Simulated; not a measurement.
Results of a calculation; reference values are marked as such.
The flerovium ion Fl8+ is in [Rn] 5f14 6d6. Code: a radial shooting solver on a logarithmic mesh with Libxc functionals. Model: scalar-relativistic Kohn-Sham, LDA (Slater exchange, Perdew-Wang correlation), spin-polarised, spherical densities, finite nucleus; Fermi nuclear charge, rms radius of each element as measured or else 0.836 A^(1/3) + 0.57 fm. Open shells are filled with parallel spins first. One electron is removed from 6s, 6p, 6d, 5f in turn, with full relaxation. Which removal costs least, and what does each cost?

Answer. 6d 122.79 eV; 6p 190.92 eV; 5f 220.02 eV; 6s 280.27 eV. The 6d electron leaves first.

Time and hardware: 5 timed runs behind this took 0.38 to 0.39 s of wall time each (median 0.39 s), on one thread (processor not recorded).
